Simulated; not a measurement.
Geometry optimisation, DFT r2SCAN-D3(BJ), scalar-relativistic, plane waves, PAW.

Input:

```yaml
accuracy: low
crystal:
  lattice:
    - [7.872994, 0.0, 0.0]
    - [0.0, 7.872994, 0.0]
    - [0.0, 0.0, 7.872994]
  atoms:
    - { symbol: O, position: [0.450714, 0.3295929, 0.2327033] }
    - { symbol: C, position: [0.4249227, 0.2830511, 0.0871498] }
    - { symbol: H, position: [0.4825285, 0.3476129, -0.0231607] }
    - { symbol: H, position: [0.3424773, 0.1736646, 0.0572769] }
    - { symbol: O, position: [0.9817826, 0.0927331, 0.9850632] }
    - { symbol: C, position: [0.942043, 0.1573604, 0.8499291] }
    - { symbol: H, position: [0.8975561, 0.2900018, 0.8408612] }
    - { symbol: H, position: [0.9482563, 0.086962, 0.7288485] }
    - { symbol: O, position: [0.3120705, 0.6931162, 0.8900829] }
    - { symbol: C, position: [0.3022851, 0.7049508, 0.7358709] }
    - { symbol: H, position: [0.2995052, 0.8289784, 0.6705679] }
    - { symbol: H, position: [0.2956406, 0.5923212, 0.6526514] }
    - { symbol: O, position: [0.7758967, 0.6666947, 0.6861339] }
    - { symbol: C, position: [0.8364855, 0.7304613, 0.5585409] }
    - { symbol: H, position: [0.9439036, 0.8203957, 0.5638516] }
    - { symbol: H, position: [0.7874208, 0.7019408, 0.4303445] }
    - { symbol: O, position: [0.7646886, 0.846337, 0.1361865] }
    - { symbol: C, position: [0.6540164, 0.8885374, 0.0362468] }
    - { symbol: H, position: [0.6103588, 1.0212806, 0.0249195] }
    - { symbol: H, position: [0.5910849, 0.7964376, -0.0486785] }
    - { symbol: O, position: [0.379987, 0.0703766, 0.562905] }
    - { symbol: C, position: [0.5115339, 0.0121944, 0.5052211] }
    - { symbol: H, position: [0.523023, -0.1219908, 0.4662674] }
    - { symbol: H, position: [0.6267383, 0.0903441, 0.488619] }
    - { symbol: O, position: [0.1466395, 0.349803, 0.4543627] }
    - { symbol: C, position: [0.0370587, 0.2855299, 0.3656036] }
    - { symbol: H, position: [-0.0045462, 0.3433039, 0.2448301] }
    - { symbol: H, position: [-0.0268741, 0.165854, 0.4008926] }
    - { symbol: O, position: [0.2273136, 0.6899362, 0.3862524] }
    - { symbol: C, position: [0.1890927, 0.6678146, 0.2377029] }
    - { symbol: H, position: [0.2463347, 0.7427518, 0.133959] }
    - { symbol: H, position: [0.0950398, 0.5715719, 0.198378] }
    - { symbol: O, position: [0.710636, 0.3543357, 0.6333538] }
    - { symbol: C, position: [0.7479235, 0.3909284, 0.4874504] }
    - { symbol: H, position: [0.8487127, 0.4835552, 0.4571708] }
    - { symbol: H, position: [0.6830461, 0.3335441, 0.3772097] }
    - { symbol: O, position: [0.1392458, 0.3701204, 0.9533085] }
    - { symbol: C, position: [0.2234535, 0.3624527, 0.8234339] }
    - { symbol: H, position: [0.1668839, 0.381502, 0.6965794] }
    - { symbol: H, position: [0.3611239, 0.3360185, 0.8252053] }
basis:
  ecutwfc: 500.0
kpoints:
  mp_grid: { grid: [1, 1, 1] }
hamiltonian:
  xc: r2scan
  dispersion: d3bj
scf:
  occupations: { method: fermi_dirac, width: 0.05 }
  lower_state_search: "off"
relax:
  f_tol: 0.3
  max_steps: 15
  adjacent_minimum: "off"
```

Run as:

```bash
$ dft run input.yaml --threads 2 --pin off --max-ram 5120MiB --backend cpu --events-out ev --progress --plain --runs-dir out
```

**Question.** Where does it end, and by what steps?

**Answer.** The run ended unconverged. The force dipped under the threshold on the way, but the program's further checks kept it going. Limits of this set-up: coarse k mesh, low accuracy level. After 15 steps the energy has fallen by 2.633 eV; O13 moved furthest, 1.67 Å.

```
step  energy less start (eV)  largest force component (eV/Å)  accepted
   0                  0.0000                           1.700       yes
   1                 -0.7886                           0.953       yes
   2                 -0.9509                           2.420       yes
   3                 -1.4277                           1.707       yes
   4                 -1.6630                           0.762       yes
   5                 -1.8338                           0.619       yes
   6                 -2.0211                           0.523       yes
   7                 -2.1795                           0.486       yes
   8                 -2.2071                           1.391       yes
   9                 -2.4272                           0.284       yes
  10                 -2.4272                           0.284       yes
  11                 -2.4784                           0.841       yes
  12                 -2.4247                           1.253        no
  13                 -2.5367                           0.575       yes
  14                 -2.5811                           0.362       yes
  15                 -2.6327                           0.366       yes
```

```xyz
40
Lattice="7.8730 0.0000 0.0000 0.0000 7.8730 0.0000 0.0000 0.0000 7.8730" Properties=species:S:1:pos:R:3
O 4.142 1.872 1.591
C 3.761 1.672 0.459
H 4.185 2.233 -0.401
H 2.998 0.905 0.223
O 8.001 0.108 7.323
C 7.555 1.042 6.705
H 6.906 1.803 7.173
H 7.751 1.178 5.620
O 2.746 6.005 7.148
C 2.381 6.225 6.019
H 1.707 7.064 5.780
H 2.701 5.586 5.156
O 5.516 6.810 5.519
C 6.436 6.611 4.755
H 7.471 6.449 5.100
H 6.275 6.589 3.657
O 6.213 6.224 1.428
C 5.444 6.243 0.496
H 4.957 7.182 0.178
H 5.190 5.335 -0.079
O 2.907 0.950 4.672
C 3.819 0.543 3.994
H 3.710 -0.358 3.352
H 4.801 1.047 3.993
O 0.087 1.835 3.336
C -0.098 1.224 2.308
H -0.427 1.758 1.396
H 0.045 0.125 2.217
O 0.978 5.483 3.184
C 0.934 5.072 2.048
H 1.508 5.548 1.225
H 0.320 4.186 1.784
O 5.600 3.165 5.233
C 6.022 3.536 4.164
H 6.909 4.194 4.087
H 5.539 3.240 3.213
O 1.623 2.864 7.057
C 2.092 3.124 5.972
H 1.466 3.165 5.063
H 3.165 3.344 5.819
```

Time of the run: 3.1 min on 2 threads of Arm Neoverse V2, with other jobs on the host, peak memory 0.84 GiB.
